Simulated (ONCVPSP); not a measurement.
**iron: ONCV pseudisation with PBEsol, scalar-relativistic reference atom.**

Input for ONCVPSP 4.0.1:

```
# ATOM AND REFERENCE CONFIGURATION
# atsym  z   nc   nv     iexc    psfile
  Fe 26.00    4    3  -116133      upf
#
#   n    l    f
    1    0    2.00
    2    0    2.00
    2    1    6.00
    3    0    2.00
    3    1    6.00
    3    2    6.00
    4    0    2.00
#
# PSEUDOPOTENTIAL AND OPTIMIZATION
# lmax
    2
#
#   l,   rc,      ep,       ncon, nbas, qcut
    0    2.15    0.00    4    8    3.60
    1    0.40    0.00    3    7   24.00
    2    1.70    0.00    4    8   10.80
#
# LOCAL POTENTIAL
# lloc, lpopt,  rc(5),   dvloc0
    4    5    0.30    2.00
#
# VANDERBILT-KLEINMAN-BYLANDER PROJECTORs
# l, nproj, debl
    0    2    4.00
    1    2    3.70
    2    2    3.20
#
# MODEL CORE CHARGE
# icmod, fcfact, rcfact
    0    0.00    0.00
#
# LOG DERIVATIVE ANALYSIS
# epsh1, epsh2, depsh
   -4.00    5.00    0.02
#
# OUTPUT GRID
# rlmax, drl
    6.00    0.01
#
# TEST CONFIGURATIONS
# ncnf
    4
# nvcnf
#   n    l    f
    3
    3    1    6.00
    3    2    6.00
    4    0    1.00
#
    3
    3    1    6.00
    3    2    6.00
    4    0    0.00
#
    3
    3    1    6.00
    3    2    5.00
    4    0    0.00
#
    3
    3    1    5.00
    3    2    6.00
    4    0    2.00
#
```

Command:

```bash
oncvpsp.x < Fe.dat > Fe.out
```

Resulting log (shortened: citation, most of the input echo, consistency checks and plot data are left out):

```
[... start of the log left out ...]
    Energy error per electron        Cutoff
         Ha          eV             Ha
         0.01000     0.27211        2.83
         0.00100     0.02721        4.56
         0.00010     0.00272        5.92
         0.00001     0.00027       10.06

Calculating optimized projector #   2

 for l=   0

    Fraction of norm inside rc  0.108988
    Optimizing pswf for qcut=   3.61 a_B^-1,  ecut=   6.50 Ha
    Residual kinetic energy error=  3.66D-02 Ha

    Energy error per electron        Cutoff
         Ha          eV             Ha
         0.01000     0.27211        7.69
         0.00100     0.02721       14.31
         0.00010     0.00272       40.36
         0.00001     0.00027       47.73

   Wellstate for l =  1  n =  4
     eigenvalue =   1.4978
     asymptotic potential =   1.9978
     half-point radius =  1.6536

Calculating optimized projector #   1

 for l=   1

    Fraction of norm inside rc  0.062272
    Optimizing pswf for qcut=  23.95 a_B^-1,  ecut= 286.90 Ha
    Residual kinetic energy error=  1.74D-02 Ha
 ERROR pspot:  first pseudo wave function has node,          program will stop
 ERROR pspot: try changing psp parameters for this l
```

The run stopped because the optimised pseudo-wave of the first projector has a node, so the radial equation cannot be inverted for a potential.

The run took about 0.59 s on one core of a shared server CPU.
